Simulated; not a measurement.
Program: an electronic-structure code. Geometries: PBE0-D4/def2-TZVP. ΔE: electronic, gas phase. CCSD(T)/CBS is the MP2 limit (def2-TZVPP, def2-QZVPP) plus CCSD(T) − MP2 in def2-TZVPP, frozen cores. This one scheme is used for every species. Functionals use def2-TZVPP. Each species was taken in one conformer, which may not be the lowest.

Consider the ligand exchange at the Si–S bond: `CS[Si]S` + silanol → `CS[Si]O[SiH3]` + H₂S.

Is it downhill or uphill in electronic energy at CCSD(T)/CBS, and by how much? (Estimate.)

The calculation gave: Downhill: ΔE = -8.6 kcal/mol.

What do these levels give: PBE-D4, PBE0-D4, r2SCAN, PBE0, HF/def2-TZVPP, MP2/def2-QZVPP? (Best estimate.)

The calculation gave: PBE-D4 -5.4, PBE0-D4 -6.2, r2SCAN -7.0, PBE0 -5.7, HF/def2-TZVPP -12.3, MP2/def2-QZVPP -8.1 kcal/mol.

Largest T1 diagnostic among the species: 0.015.

From PBE to PBE0 (25 % exact exchange), in def2-TZVPP and without D4, ΔE moves by −0.8 kcal/mol. In def2-TZVPP, CCSD(T) changes the Hartree–Fock value by +2.5 kcal/mol (the triples alone add +0.8 kcal/mol) and MP2 changes it by +3.7 kcal/mol. The D4 term adds −0.7 kcal/mol with B3LYP and −0.5 kcal/mol with PBE0; it sums over pairs of atoms, weighted by their polarisabilities, and B3LYP, whose exchange is more repulsive, gets the larger term.

B3LYP here is the variant with VWN-RPA as its local correlation; programs differ in this.

Wall times of runs on species here (3 to 11 atoms): PBE-D4/def2-TZVPP single point (4 runs), 0.2 to 2.5 s each; PBE0-D4/def2-TZVP relaxation (4 runs), 0.6 to 81 s each. They ran on 2 to 4 threads of AMD EPYC 7R13 or Intel Xeon Platinum 8488C (where recorded). Some hosts were shared with other jobs. The program was a development build.
